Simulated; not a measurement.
A set of 12 reactions (isomerisation), with CCSD(T)/CBS values in kJ/mol:

```
                                      reaction      ΔE
             `CBC([SiH3])Cl` → `CB([SiH3])CCl`    19.5
                 `CCCC(C)CCC` → `CCCCC(C)(C)C`   -11.1
        `NC#C[O][GeH3]` → `[OH][GeH2][C]1=CN1`    39.9
               `C[SiH2]B(N)F` → `B[Si](C)(N)F`    71.6
                   `CCC(C)(C)O` → `CC(C)(C)CO`    12.6
                `Cl[SiH]1BC1` → `ClB1C[SiH2]1`    18.2
`CC1=[C]([AlH2])N1` → `N=[CH][Al]1[CH2][CH2]1`   -71.2
        `N[SiH2]O[SiH2]N` → `N[SiH](N)O[SiH3]`    -8.7
             `COB([SiH3])Cl` → `CB(Cl)O[SiH3]`  -207.8
                  `B1CO[SiH2]1` → `B[SiH]1CO1`    67.8
                      `C[SiH]1CS1` → `CC[Si]S`    63.5
                     `CCC(C)(C)O` → `CCCC(C)O`    14.0
```

Gas-phase electronic energies from the program, PBE0-D4/def2-TZVP geometries. CCSD(T)/CBS is the MP2 limit (def2-TZVPP, def2-QZVPP) plus CCSD(T) − MP2 in def2-TZVPP, frozen cores. This one scheme is used for every species. Functionals use def2-TZVPP. B3LYP here is the variant with VWN-RPA as its local correlation; programs differ in this. For Ge outer-core shells are correlated without core-valence functions, which leaves a few kJ/mol of doubt a bond. Scalar relativity is left out up to krypton. Each species was taken in one conformer, which may not be the lowest. Close contacts that the SMILES don't draw, and that count in the energies: Cl···B 2.32 Å in `CB([SiH3])CCl`.

Task: Give the mean, mean absolute and largest difference (level minus CCSD(T)/CBS, kJ/mol) for: PBE-D4, r2SCAN-D4, PBE0-D4, B3LYP-D4, ωB97X-V, PBE, r2SCAN, PBE0, MP2/def2-TZVPP, CCSD/def2-TZVPP, HF/def2-QZVPP, MP2/def2-QZVPP, SCS-MP2/def2-QZVPP, MP2/CBS(def2). (An estimate is asked.)

Result: The calculation gave: 
```
             level  mean  mean absolute  largest
            PBE-D4   2.9            8.9     25.1
         r2SCAN-D4   2.7            5.7     13.8
           PBE0-D4   3.3            6.1     17.1
          B3LYP-D4   2.6            6.3     27.5
           ωB97X-V   3.0            4.3     10.8
               PBE   3.2            9.7     25.9
            r2SCAN   2.7            5.8     14.1
              PBE0   3.6            6.8     18.7
    MP2/def2-TZVPP   0.7            3.6     13.1
   CCSD/def2-TZVPP  -0.4            3.0      7.6
     HF/def2-QZVPP   4.1           12.6     44.7
    MP2/def2-QZVPP   1.0            4.1     16.3
SCS-MP2/def2-QZVPP   1.0            3.4      8.9
     MP2/CBS(def2)   1.2            4.7     18.1
```

The largest T1 diagnostic in the set is 0.018, for `B[SiH]1CO1` (customary mark 0.02).

CCSD(T)/CBS is a level of theory with its own doubt, and the functionals carry their triple-zeta basis error, so these figures describe this set and don't rank the functionals.

Wall times of runs on species here (8 to 26 atoms): PBE-D4/def2-TZVPP single point (23 runs), 1.9 to 9.5 s each on 2 to 6 threads, plus one NVIDIA H100 GPU for 6 of the runs; B3LYP-D4/def2-TZVPP single point (23 runs), 2.1 to 16 s each on 2 to 6 threads, plus one NVIDIA H100 GPU for 6 of the runs; wB97X-V/def2-TZVPP single point (23 runs), 2.5 to 32 s each on 2 to 6 threads, plus one NVIDIA H100 GPU for 6 of the runs; MP2/def2-QZVPP single point (22 runs), 3.1 to 52 s each on 2 to 6 threads, plus one NVIDIA H100 GPU for 7 of the runs; PBE0-D4/def2-TZVP relaxation (23 runs), 7 to 68 s each on 2 to 6 threads, plus one NVIDIA H100 GPU for 7 of the runs; PBE0-D4/def2-TZVP vibrational analysis (9 runs), 90 s to 6.8 min each on 2 to 4 threads. They ran on various AMD EPYC, Arm Neoverse and Intel Xeon processors (where recorded). Some hosts and some GPUs were shared, so the times are rough. The program was a development build.
